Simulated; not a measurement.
Consider the formal hydrolysis of a C–S bond: `BCCS` + H₂O → `BCCO` + H₂S.

Calculated with an electronic-structure code (gas phase, PBE0-D4/def2-TZVP geometries, no zero-point term in ΔE). CCSD(T)/CBS adds triple-zeta CCSD(T) − MP2 to the extrapolated MP2 energy (def2 sets, frozen cores). This one scheme is used for every species. Functionals use def2-TZVPP. HSE06 is defined as in plane-wave codes. One conformer a species, not always the lowest.

| level | ΔE (kJ/mol) | difference from CCSD(T)/CBS |
| --- | --- | --- |
| revPBE-D4 | 36.1 | -2.1 |
| B2PLYP | 29.7 | -8.5 |
| PBE-QIDH | 34.9 | -3.3 |
| revPBE | 29.8 | -8.4 |
| BLYP | 23.5 | -14.7 |
| HSE06 | 30.9 | -7.3 |
| CAM-B3LYP | 22.6 | -15.6 |
| RPA@PBE/def2-TZVPP | 26.9 | -11.3 |
| SCS-MP2/def2-TZVPP | 34.4 | -3.8 |
| CCSD/CBS(def2) | 36.0 | -2.2 |
| CCSD(T)/CBS | 38.2 | 0 |

Question: What do rigid-rotor, harmonic-oscillator terms from PBE0-D4/def2-TZVP frequencies (298.15 K, 1 bar) make of the CCSD(T)/CBS value? (An estimate is asked.)

Answer: the program gave: ΔZPE = -2.4 kJ/mol, ΔH = +34.6 kJ/mol, ΔS = -1 J/(mol·K), ΔG = +34.8 kJ/mol.

Largest T1 diagnostic among the species: 0.010.

At CCSD(T), def2-SVP lies −22.9 kJ/mol from the extrapolated value and def2-TZVPP −6.4 kJ/mol. Leaving LDA and LC-ωPBE aside and taking each functional with its dispersion term where it has one, the values, not all of them listed here, spread over 10.5 kJ/mol, from CAM-B3LYP-D4 to revPBE-D4.

CCSD(T)/CBS has its own doubt, a few kJ/mol and more with outer-core shells, so smaller differences from it don't rank the levels.

Wall times of runs on species here (3 to 11 atoms): revPBE-D4/def2-TZVPP single point (4 runs), 0.15 to 3.4 s each; CAM-B3LYP-D4/def2-TZVPP single point (4 runs), 0.25 to 5.5 s each; LC-wPBE/def2-TZVPP single point (2 runs), 1.6 to 4.3 s each; PBE0-D4/def2-TZVP vibrational analysis (4 runs), 0.8 s to 3.6 min each. They ran on 2 threads of Arm Neoverse V1 or Intel Xeon 6975P-C (where recorded). Some hosts were shared with other jobs. The program was a development build.
